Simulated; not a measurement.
Consider the cleavage of the Sb–B bond: `Cl[BH][SbH2]` + `C=NCO` → `C=NC[O][SbH2]` + `BCl`.

Computed with an electronic-structure code on PBE0-D4/def2-TZVP structures; ΔE is electronic, products minus reactants. CCSD(T)/CBS adds triple-zeta CCSD(T) − MP2 to the extrapolated MP2 energy (def2 sets, frozen cores). This one scheme is used for every species. Functionals use def2-TZVPP. B3LYP here is the variant with VWN-RPA as its local correlation; programs differ in this. Elements past krypton have def2 core potentials. For Sb outer-core shells are correlated without core-valence functions, which leaves a few kJ/mol of doubt a bond. Each species was taken in one conformer, which may not be the lowest.

`Cl[BH][SbH2]`:

```xyz
6

Cl    0.934   -1.027    1.865
B     0.790   -0.523    0.208
Sb   -0.393    1.279   -0.362
H     1.436   -1.122   -0.595
H    -1.047    0.520   -1.741
H    -1.719    0.875    0.625
```

`C=NCO`:

Z-matrix (Å, degrees):
```
C
N 1 1.442
O 1 1.397 2 110.5
H 1 1.098 2 112.9 3 -119.2
H 1 1.100 2 106.8 3 121.4
C 2 1.257 1 118.2 3 131.3
H 3 0.963 1 107.1 2 46.7
H 6 1.090 2 119.4 1 179.1
H 6 1.098 2 123.3 1 -0.9
```

`C=NC[O][SbH2]`:

Z-matrix (Å, degrees):
```
C
N 1 1.436
O 1 1.399 2 117.2
H 1 1.097 2 106.5 3 120.2
H 1 1.100 2 106.3 3 -126.1
C 2 1.259 1 119.4 3 -3.0
Sb 3 1.980 1 118.4 2 -90.4
H 6 1.089 2 118.6 1 -179.5
H 6 1.094 2 123.5 1 -0.3
H 7 1.717 3 95.4 1 117.4
H 7 1.711 3 92.4 1 -151.9
```

`BCl`:

```xyz
4

B     0.005    0.128   -0.084
Cl   -0.052   -1.319    0.869
H     1.072    0.581   -0.353
H    -1.025    0.611   -0.432
```

Is it downhill or uphill in electronic energy at CCSD(T)/CBS, and by how much? (An estimate is asked.)

The calculation gave: Uphill: ΔE = +6.0 kJ/mol.

What do these levels give: PBE-D4, r2SCAN-D4, B3LYP-D4, ωB97M-V, B2PLYP, PBE0, B3LYP, MP2/def2-TZVPP, CCSD(T)/def2-TZVPP, HF/def2-QZVPP, HF/CBS(def2), CCSD/CBS(def2)? (Estimate.)

The calculation gave: PBE-D4 11.5, r2SCAN-D4 6.6, B3LYP-D4 -1.6, ωB97M-V 5.4, B2PLYP 3.5, PBE0 19.2, B3LYP 4.1, MP2/def2-TZVPP 8.9, CCSD(T)/def2-TZVPP 8.7, HF/def2-QZVPP 1.0, HF/CBS(def2) 0.5, CCSD/CBS(def2) 7.1 kJ/mol.

Largest T1 diagnostic among the species: 0.015.

The D4 term adds −5.7 kJ/mol with B3LYP and −3.3 kJ/mol with PBE0; it sums over pairs of atoms, weighted by their polarisabilities, and B3LYP, whose exchange is more repulsive, gets the larger term. In def2-TZVPP, CCSD(T) changes the Hartree–Fock value by +4.2 kJ/mol (the triples alone add −1.1 kJ/mol) and MP2 changes it by +4.5 kJ/mol. From PBE to PBE0 (25 % exact exchange), in def2-TZVPP and without D4, ΔE moves by +4.1 kJ/mol.

Wall times of runs on species here (4 to 11 atoms): PBE-D4/def2-TZVPP single point (4 runs), 0.6 to 2.3 s each on 2 to 4 threads; B3LYP-D4/def2-TZVPP single point (4 runs), 0.7 to 4.1 s each on 2 to 4 threads; CCSD(T)/def2-QZVPP single point, 6.5 s on 2 threads; wB97M-V/def2-TZVPP single point (4 runs), 1.9 to 11 s each on 2 to 4 threads; PBE0-D4/def2-TZVP relaxation (4 runs), 3.1 to 65 s each on 2 to 4 threads; PBE0-D4/def2-TZVP vibrational analysis (3 runs), 3.1 to 96 s each on 2 threads. They ran on Arm Neoverse V1 or Arm Neoverse V2 (where recorded). Some hosts were shared, so the times are rough. The program was a development build.
